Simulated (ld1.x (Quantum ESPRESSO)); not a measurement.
**Logarithmic derivatives: beryllium, TM semilocal**

```
Element                 : beryllium
Generator               : ld1.x (Quantum ESPRESSO) 7.5
Type                    : norm-conserving Troullier–Martins (semilocal form)
Functional              : PBEsol
Relativity              : scalar-relativistic
Frozen core             : none
Valence charge          : 4
Reference configuration : 1s2 2s2 2p0
Partial waves           : 1s (bound): rc 0.45 bohr; 3d channel at 0.1 Ry: rc 3.25 bohr; 2p (bound, empty): rc 4.20 bohr
Local potential         : the p channel
Core correction         : none
```

Occupied shells without a wave of their own: 2s. They enter only through the test configuration that unscreens the potential.

The phase is arctan(r·u′/u) with u = r·R(r), unwrapped; energies in Ry, scanned from -10 to 5 Ry. A pole is an energy at which the radial function vanishes at the test radius. The pseudo phase is shifted by a multiple of π to meet the all-electron one at the reference energy, and phase errors are pseudo minus all-electron; the curves can meet again beyond the range given. Levels narrower than the energy grid can be missing from the lists of poles.

Problem. For each channel, where are the poles, and over which energies does the pseudopotential scatter like the atom?

Solution.

```csv
channel,radius (bohr),reference energy (Ry),"poles, all-electron","poles, pseudo",unbroken range about the reference energy with phases within 0.05 rad,phase error 1 Ry above the reference energy (rad)
s,4.57,-7.75,"-0.31, 1.46, 4.33","-0.31, 1.47, 4.34",below 2.7,+0.000
p,4.57,-0.14,"0.00, 1.52, 4.03","0.01, 1.82, 4.63",below 0.3,+0.500
d,4.57,0.10,"0.97, 3.06","0.97, 3.12",below 1.7,+0.001
```

Phases in the d channel:

```csv
E (Ry),all-electron,pseudo
-10.00,1.502,1.502
-9.52,1.500,1.500
-9.04,1.499,1.499
-8.56,1.497,1.497
-8.08,1.494,1.494
-7.60,1.492,1.492
-7.12,1.490,1.490
-6.64,1.487,1.487
-6.16,1.484,1.484
-5.68,1.480,1.480
-5.20,1.476,1.476
-4.72,1.472,1.472
-4.24,1.466,1.466
-3.76,1.460,1.460
-3.28,1.452,1.452
-2.80,1.443,1.443
-2.32,1.431,1.431
-1.84,1.415,1.415
-1.36,1.392,1.392
-0.88,1.354,1.354
-0.40,1.278,1.278
0.08,0.992,0.992
0.56,-1.177,-1.177
1.04,-1.604,-1.603
1.52,-1.851,-1.843
2.00,-3.987,-3.895
2.48,-4.587,-4.575
2.96,-4.697,-4.688
3.44,-4.770,-4.758
3.92,-4.879,-4.845
4.40,-5.604,-5.159
4.88,-7.617,-7.470
```

The calculation behind this took 0.62 s of wall time on one thread (processor not recorded).
